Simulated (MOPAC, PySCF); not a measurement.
[Zn(N(CH3)2)2], neutral singlet in the gas phase. 

Cartesian coordinates (Å):
```xyz
19

Zn     0.0140    -0.1705    -0.1835
N     -1.3022    -1.0854     0.6345
C     -1.2784    -1.4165     2.0359
C     -2.4239    -1.6642    -0.0584
H     -2.1942    -1.0677     2.5642
H     -1.2145    -2.5139     2.2167
H     -0.4165    -0.9538     2.5452
H     -2.4325    -2.7771    -0.0075
H     -3.3968    -1.3275     0.3653
H     -2.4246    -1.3888    -1.1262
N      1.3281     0.7865    -0.9555
C      1.2567     2.2121    -1.1467
C      2.5009     0.2001    -1.5504
H      2.1340     2.7381    -0.7073
H      1.2287     2.5000    -2.2226
H      0.3557     2.6379    -0.6743
H      2.5515     0.3632    -2.6512
H      3.4404     0.6254    -1.1309
H      2.5371    -0.8892    -1.3824
```
Charge 0, multiplicity 1.

All levels are single points at this geometry (r2SCAN-D4/def2-SVP); Pople sets use spherical d functions. Orbital energies aren't observables, and empty levels follow the basis.

B3LYP/6-311+G** (LANL2DZ on Zn) in PySCF gives dipole (D) = 0.13.

Task: Estimate the dipole (D) from each of these levels: B3LYP-D3(BJ)/def2-TZVP in PySCF; TPSSh-D3(BJ)/def2-TZVP in PySCF; BP86/6-31G* (LANL2DZ on Zn) in PySCF; HF/3-21G in PySCF; HF/STO-3G in PySCF; AM1 in MOPAC; PM3 in MOPAC; PM6 in MOPAC.

Result: 
| level | dipole (D) |
|---|---|
| B3LYP-D3(BJ)/def2-TZVP in PySCF | 0.10 |
| TPSSh-D3(BJ)/def2-TZVP in PySCF | 0.10 |
| BP86/6-31G* (LANL2DZ on Zn) in PySCF | 0.10 |
| HF/3-21G in PySCF | 0.20 |
| HF/STO-3G in PySCF | 0.02 |
| AM1 in MOPAC | 0.16 |
| PM3 in MOPAC | 0.09 |
| PM6 in MOPAC | 0.16 |
